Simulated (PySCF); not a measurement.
Record of a relaxation.

PdCp(CN)(PH3), C6H8NPPd (singlet state).
Bonds: Pd1–C2, Pd1–C3, Pd1–C4, Pd1–C5, Pd1–C6, Pd1–C12, Pd1–P14, C2–C3, C2–C6, C3–C4, C4–C5, C5–C6, C12–N13. Hydrogens: H7 on C2; H8 on C3; H9 on C4; H10 on C5; H11 on C6; H15, H16, H17 on P14.

Method: PySCF, PBE0-D3(BJ)/def2-SVP geometry optimisation, gas phase, def2 core potentials past Kr; density fitting, grid level 1; the optimiser is geomeTRIC in internal coordinates, started from a GFN2-xTB structure with every atom displaced at random (about 0.03 Å). 9 of its 15 geometries are shown. The frame can shift and turn from step to step; on so coarse a grid that alone can change the energy by a few meV, and forces under 0.02 eV/Å are noise.

Step 0: E = -20587.7036 eV, largest atomic force 13.691 eV/Å
```
atom  x, y, z in Å  |  force x, y, z in eV/Å
Pd1     0.262   -0.001   -0.520   -1.287   0.800  -0.846
C2      1.388    0.245    1.248    1.557   1.409   0.531
C3      0.806   -1.087    1.363   12.270  -2.065  -0.105
C4     -0.411   -0.959    1.499  -13.431  -1.479   2.203
C5     -0.856    0.419    1.469    0.857   1.353   0.705
C6      0.329    1.198    1.460   -0.154  -1.569   0.041
H7      2.489    0.491    1.317   -1.254  -0.372  -0.368
H8      1.502   -1.967    1.437   -1.113   0.628  -0.226
H9     -1.215   -1.750    1.764    1.554   0.936  -0.814
H10    -1.836    0.822    1.772    0.179  -0.402  -0.556
H11     0.415    2.245    1.616    0.130   1.053  -0.104
C12     1.699    0.114   -1.800   -5.864  -0.510   5.687
N13     2.464    0.154   -2.599    6.029   0.376  -6.126
P14    -1.417    0.023   -2.101    1.298  -0.269   0.220
H15    -2.431   -0.926   -2.066   -0.600  -0.389   0.151
H16    -1.052   -0.176   -3.427    0.356  -0.212  -0.581
H17    -2.164    1.156   -2.373   -0.529   0.714   0.187
```

Step 2: E = -20589.2391 eV, largest atomic force 0.759 eV/Å
```
atom  x, y, z in Å  |  force x, y, z in eV/Å
Pd1     0.218    0.007   -0.503   -0.515   0.209  -0.201
C2      1.398    0.261    1.300    0.032  -0.188   0.423
C3      0.877   -1.099    1.443    0.473   0.577   0.144
C4     -0.498   -0.982    1.554   -0.490   0.251   0.084
C5     -0.858    0.437    1.521    0.387  -0.290   0.310
C6      0.328    1.188    1.500    0.177   0.082   0.082
H7      2.456    0.509    1.284    0.062   0.048  -0.140
H8      1.516   -1.979    1.464   -0.208  -0.156  -0.087
H9     -1.234   -1.763    1.703   -0.019  -0.316  -0.136
H10    -1.854    0.836    1.717   -0.026  -0.067  -0.241
H11     0.418    2.270    1.592    0.004  -0.024  -0.160
C12     1.620    0.096   -1.850    0.102  -0.061  -0.262
N13     2.422    0.144   -2.697   -0.186  -0.001   0.242
P14    -1.361    0.013   -2.118    0.198  -0.088  -0.197
H15    -2.416   -0.939   -2.083    0.001   0.052   0.026
H16    -0.925   -0.188   -3.452   -0.008   0.014   0.060
H17    -2.136    1.188   -2.316    0.017  -0.043   0.050
```

Step 4: E = -20589.3164 eV, largest atomic force 0.453 eV/Å
```
atom  x, y, z in Å  |  force x, y, z in eV/Å
Pd1     0.186    0.016   -0.482   -0.176   0.053   0.029
C2      1.411    0.268    1.349    0.033   0.029   0.118
C3      0.890   -1.075    1.489   -0.394  -0.014  -0.015
C4     -0.505   -0.970    1.583    0.452  -0.025  -0.026
C5     -0.847    0.441    1.554    0.009  -0.080   0.018
C6      0.342    1.197    1.527    0.065   0.023   0.004
H7      2.470    0.517    1.274   -0.007   0.033  -0.017
H8      1.479   -1.990    1.465   -0.005  -0.013  -0.013
H9     -1.212   -1.792    1.668   -0.022  -0.014  -0.025
H10    -1.859    0.832    1.664    0.020   0.043  -0.039
H11     0.429    2.281    1.551   -0.008   0.008  -0.037
C12     1.549    0.082   -1.865    0.219  -0.013  -0.169
N13     2.342    0.127   -2.720   -0.176  -0.014   0.187
P14    -1.333    0.007   -2.129   -0.025  -0.018   0.032
H15    -2.398   -0.931   -2.101    0.006  -0.008  -0.009
H16    -0.866   -0.193   -3.448   -0.002   0.005  -0.008
H17    -2.104    1.183   -2.318    0.010   0.007  -0.031
```

Step 5: E = -20589.3215 eV, largest atomic force 0.148 eV/Å
```
atom  x, y, z in Å  |  force x, y, z in eV/Å
Pd1     0.178    0.019   -0.475   -0.101   0.064  -0.011
C2      1.416    0.269    1.360    0.008   0.029   0.008
C3      0.890   -1.076    1.490   -0.117   0.024  -0.013
C4     -0.497   -0.966    1.585    0.133  -0.066   0.003
C5     -0.841    0.444    1.558    0.010   0.007  -0.026
C6      0.349    1.201    1.532    0.026  -0.072   0.008
H7      2.473    0.521    1.275    0.015   0.009  -0.004
H8      1.471   -1.996    1.455    0.017   0.021   0.006
H9     -1.203   -1.792    1.659   -0.030   0.011  -0.007
H10    -1.852    0.841    1.653    0.002   0.013  -0.001
H11     0.435    2.286    1.541    0.001  -0.002  -0.004
C12     1.542    0.077   -1.861   -0.067  -0.032   0.121
N13     2.332    0.117   -2.714    0.092   0.002  -0.099
P14    -1.340    0.006   -2.125    0.000   0.005   0.025
H15    -2.403   -0.935   -2.101    0.005  -0.001  -0.004
H16    -0.868   -0.195   -3.442    0.003  -0.010   0.004
H17    -2.111    1.180   -2.328    0.004  -0.001  -0.007
```

Step 7: E = -20589.3228 eV, largest atomic force 0.076 eV/Å
```
atom  x, y, z in Å  |  force x, y, z in eV/Å
Pd1     0.171    0.022   -0.474   -0.029   0.070  -0.002
C2      1.421    0.271    1.357   -0.003   0.003  -0.008
C3      0.891   -1.074    1.485    0.068  -0.026  -0.011
C4     -0.493   -0.965    1.584   -0.051   0.004   0.019
C5     -0.835    0.447    1.557    0.002  -0.011  -0.013
C6      0.357    1.201    1.533    0.001   0.009  -0.004
H7      2.477    0.522    1.267    0.002  -0.007   0.002
H8      1.474   -1.991    1.447    0.006   0.002   0.005
H9     -1.204   -1.787    1.656   -0.005   0.001   0.000
H10    -1.844    0.850    1.652   -0.003  -0.010   0.011
H11     0.443    2.286    1.539   -0.001   0.001   0.004
C12     1.537    0.069   -1.858   -0.007  -0.031   0.015
N13     2.331    0.101   -2.710    0.014  -0.001  -0.009
P14    -1.350    0.007   -2.118    0.009   0.005  -0.015
H15    -2.411   -0.937   -2.093   -0.002   0.000   0.004
H16    -0.874   -0.201   -3.432   -0.001  -0.008   0.002
H17    -2.121    1.179   -2.332   -0.002   0.000   0.001
```

Step 9: E = -20589.3237 eV, largest atomic force 0.109 eV/Å
```
atom  x, y, z in Å  |  force x, y, z in eV/Å
Pd1     0.160    0.032   -0.474    0.029   0.049   0.007
C2      1.429    0.273    1.347    0.009  -0.004  -0.014
C3      0.898   -1.072    1.477    0.027   0.000   0.002
C4     -0.485   -0.962    1.589   -0.037   0.024   0.010
C5     -0.825    0.451    1.562   -0.010  -0.022   0.007
C6      0.368    1.205    1.532   -0.004   0.007  -0.012
H7      2.485    0.521    1.248   -0.001   0.002   0.000
H8      1.485   -1.987    1.435   -0.014  -0.009  -0.002
H9     -1.201   -1.779    1.663    0.015  -0.011   0.006
H10    -1.832    0.856    1.668   -0.005  -0.011   0.007
H11     0.456    2.289    1.539    0.000  -0.003   0.004
C12     1.525    0.051   -1.861    0.071  -0.019  -0.080
N13     2.322    0.066   -2.711   -0.074  -0.003   0.079
P14    -1.365    0.014   -2.113    0.003  -0.008  -0.016
H15    -2.425   -0.930   -2.078   -0.005   0.004   0.005
H16    -0.889   -0.210   -3.424   -0.005   0.001  -0.002
H17    -2.137    1.183   -2.338    0.001   0.002  -0.001
```

Step 10: E = -20589.3242 eV, largest atomic force 0.079 eV/Å
```
atom  x, y, z in Å  |  force x, y, z in eV/Å
Pd1     0.154    0.038   -0.475    0.041   0.031   0.002
C2      1.434    0.275    1.339    0.002  -0.009  -0.015
C3      0.904   -1.070    1.471   -0.014   0.016   0.012
C4     -0.479   -0.960    1.594    0.000   0.013  -0.001
C5     -0.818    0.453    1.567   -0.008  -0.017   0.012
C6      0.376    1.207    1.530   -0.006  -0.001  -0.007
H7      2.491    0.521    1.234   -0.002   0.009  -0.001
H8      1.491   -1.985    1.426   -0.017  -0.011  -0.006
H9     -1.195   -1.777    1.673    0.018  -0.012   0.007
H10    -1.824    0.856    1.683   -0.002  -0.004   0.001
H11     0.464    2.291    1.538    0.000  -0.002   0.002
C12     1.516    0.038   -1.865    0.053  -0.012  -0.057
N13     2.314    0.041   -2.714   -0.056  -0.001   0.055
P14    -1.374    0.020   -2.110   -0.002  -0.011  -0.004
H15    -2.435   -0.923   -2.067   -0.005   0.005   0.003
H16    -0.902   -0.214   -3.422   -0.004   0.004  -0.002
H17    -2.146    1.188   -2.342    0.003   0.003  -0.002
```

Step 12: E = -20589.3249 eV, largest atomic force 0.038 eV/Å
```
atom  x, y, z in Å  |  force x, y, z in eV/Å
Pd1     0.150    0.047   -0.476    0.017   0.003  -0.012
C2      1.442    0.278    1.325   -0.010  -0.006  -0.006
C3      0.914   -1.069    1.462   -0.031   0.011   0.019
C4     -0.467   -0.961    1.603    0.032  -0.011  -0.011
C5     -0.810    0.450    1.576    0.002  -0.003   0.005
C6      0.383    1.207    1.527   -0.006  -0.007   0.008
H7      2.497    0.525    1.211   -0.001   0.009   0.000
H8      1.499   -1.985    1.410   -0.001  -0.001  -0.007
H9     -1.177   -1.782    1.690    0.003  -0.004   0.003
H10    -1.815    0.850    1.706    0.002   0.005  -0.007
H11     0.469    2.291    1.538   -0.001   0.001  -0.002
C12     1.505    0.023   -1.872   -0.021  -0.003   0.029
N13     2.300    0.010   -2.723    0.021   0.000  -0.030
P14    -1.387    0.031   -2.106   -0.007  -0.001   0.011
H15    -2.453   -0.906   -2.052   -0.003   0.004   0.000
H16    -0.925   -0.211   -3.420    0.000   0.001   0.000
H17    -2.154    1.202   -2.339    0.004   0.002  -0.001
```

Step 14: E = -20589.3253 eV, largest atomic force 0.025 eV/Å
```
atom  x, y, z in Å  |  force x, y, z in eV/Å
Pd1     0.151    0.048   -0.477   -0.007  -0.006  -0.008
C2      1.444    0.279    1.321    0.000   0.009   0.009
C3      0.922   -1.070    1.458    0.005  -0.010   0.000
C4     -0.458   -0.970    1.603   -0.001  -0.007   0.000
C5     -0.808    0.439    1.579    0.001  -0.002  -0.005
C6      0.381    1.202    1.528    0.001  -0.003   0.006
H7      2.497    0.534    1.204    0.000  -0.001   0.002
H8      1.508   -1.986    1.399    0.012   0.007   0.000
H9     -1.161   -1.796    1.693   -0.007   0.005  -0.004
H10    -1.815    0.836    1.710   -0.001  -0.001  -0.003
H11     0.462    2.287    1.541   -0.001   0.001  -0.003
C12     1.502    0.022   -1.877   -0.017  -0.002   0.017
N13     2.292    0.006   -2.733    0.017   0.002  -0.019
P14    -1.392    0.040   -2.101   -0.003   0.010   0.004
H15    -2.465   -0.889   -2.044   -0.001   0.001   0.001
H16    -0.938   -0.200   -3.418    0.001  -0.004   0.001
H17    -2.152    1.217   -2.328    0.002   0.001  -0.001
```

Question: Summarise the path.

Answer: The energy falls by 156.47 kJ/mol from step 0 to step 14; nine tenths of that is first reached at step 2. It falls at every step. The largest force goes from 13.691 to 0.025 eV/Å. Among the bonds C3–C4 changes most, from 1.230 to 1.391 Å; the atoms move by 0.116 Å rms after alignment.

Question: Follow the three bonds and two angles with the largest change from start to end.

Answer: 
```
step  E above end (kJ/mol)  largest force (eV/Å)  C3–C4 (Å)  Pd1–C3 (Å)  Pd1–C2 (Å)  Pd1–C5–H10 (°)  C5–C4–H9 (°)
   0                156.47                13.691      1.230       2.240       2.110           137.0         116.1
   1                 21.90                 2.317      1.357       2.298       2.144           133.2         121.5
   2                  8.31                 0.759      1.384       2.333       2.169           130.1         122.3
   3                  2.03                 0.721      1.404       2.359       2.205           125.8         125.4
   4                  0.86                 0.453      1.402       2.361       2.218           124.5         125.6
   5                  0.37                 0.148      1.395       2.359       2.228           123.5         125.8
   6                  0.29                 0.120      1.393       2.357       2.230           123.3         125.6
   7                  0.24                 0.076      1.391       2.357       2.231           123.2         125.5
   8                  0.20                 0.073      1.391       2.358       2.232           123.2         125.4
   9                  0.15                 0.109      1.392       2.360       2.233           123.3         125.3
  10                  0.10                 0.079      1.392       2.361       2.233           123.4         125.2
  11                  0.06                 0.045      1.392       2.363       2.231           123.6         125.3
  12                  0.03                 0.038      1.392       2.363       2.229           123.7         125.4
  13                  0.02                 0.045      1.391       2.364       2.227           123.7         125.5
  14                  0.00                 0.025      1.391       2.364       2.226           123.7         125.6
```

What follows is the cost of the whole optimisation. Hardware: one thread, Arm Neoverse V1 (aarch64), on a shared host. Cost: 6.1 min wall, 0.86 GiB resident at most.
